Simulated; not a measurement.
Reactions of CH5FOSeSi, SMILES `FCO[SiH2][SeH]`.

Program: an electronic-structure code. Geometries: PBE0-D4/def2-TZVP. ΔE: electronic, gas phase. CBS: MP2 limit from def2 TZ/QZ plus the TZ coupled-cluster correction, frozen cores. This one scheme is used for every species. Functionals use def2-TZVPP. B3LYP here is the variant with VWN-RPA as its local correlation; programs differ in this. Elements past krypton have def2 core potentials. For Br, Ga, Ge, I, In, Se outer-core shells are correlated without core-valence functions, which leaves a few kJ/mol of doubt a bond. Scalar relativity is left out up to krypton. Each species was taken in one conformer, which may not be the lowest. Close contacts that the SMILES don't draw, and that count in the energies: Se···B 2.28 Å in `C#CB[SiH2][SeH]`.

| reaction | B2PLYP (eV) | B3LYP-D4 (eV) | ωB97M-V (eV) | MP2/CBS(def2) (eV) | CCSD(T)/CBS(def2) (eV) |
| --- | --- | --- | --- | --- | --- |
| `FCO[SiH2][SeH]` + `C#C[BH][ZnH]` → `C#CB[SiH2][SeH]` + `FC[O][ZnH]` | 0.25 | 0.28 | 0.25 | 0.09 | 0.17 |
| `FCO[SiH2][SeH]` + `C[SiH2]O` → `O[SiH2][SiH2][SeH]` + `COCF` | 1.91 | 1.81 | 1.92 | 2.03 | 1.90 |
| `FCO[SiH2][SeH]` + `N[SiH3]` → `[SiH3]N[SiH2][SeH]` + `OCF` | 0.32 | 0.29 | 0.29 | 0.27 | 0.27 |
| `FCO[SiH2][SeH]` + `B1CO1` → `[SeH]C1BO1` + `FCO[SiH3]` | 1.10 | 1.12 | 1.15 | 1.17 | 1.16 |
| `FCO[SiH2][SeH]` + `[CH3][InH][Cl]` → `[CH3][In]([Cl])[SeH]` + `FCO[SiH3]` | -0.50 | -0.46 | -0.41 | -0.51 | -0.48 |
| `FCO[SiH2][SeH]` + HI → `FCI` + `O[SiH2][SeH]` | 0.04 | 0.06 | 0.09 | -0.07 | 0.00 |
| `FCO[SiH2][SeH]` + `[CH3][GeH]([SiH3])[Cl]` → `[CH3][GeH]([Cl])[SeH]` + `FCO[SiH2][SiH3]` | 0.30 | 0.28 | 0.33 | 0.36 | 0.33 |
| `FCO[SiH2][SeH]` + `BBCl` → `FCO[SiH2]BCl` + `B[SeH]` | -0.13 | -0.10 | -0.08 | -0.09 | -0.13 |
| `FCO[SiH2][SeH]` + `OPO` → `OP(O)[SeH]` + `FCO[SiH3]` | 0.43 | 0.39 | 0.47 | 0.48 | 0.48 |
| `FCO[SiH2][SeH]` + `[OH][GaH][Br]` → `FCO[SiH2]Br` + `[OH][GaH][SeH]` | -0.02 | -0.02 | -0.02 | -0.05 | -0.04 |

Largest T1 diagnostic: 0.016, for `B1CO1`.

Wall-clock times of runs on species here (2 to 12 atoms): PBE0-D4/def2-TZVPP single point (29 runs), 0.35 to 4.9 s each; B3LYP-D4/def2-TZVPP single point (29 runs), 0.4 s to 2.3 min each; B97M-V/def2-TZVPP single point (22 runs), 0.9 to 19 s each; PBE0-D4/def2-TZVP relaxation (29 runs), 2 s to 4.4 min each; CCSD(T)/def2-TZVPP single point (27 runs), 0.8 s to 4 min each; PBE0-D4/def2-TZVP vibrational analysis (22 runs), 3.6 s to 3.3 min each. They ran on 2 to 4 threads of various AMD EPYC, Arm Neoverse and Intel Xeon processors (where recorded). Some hosts were shared, so the times are rough. The program was a development build.
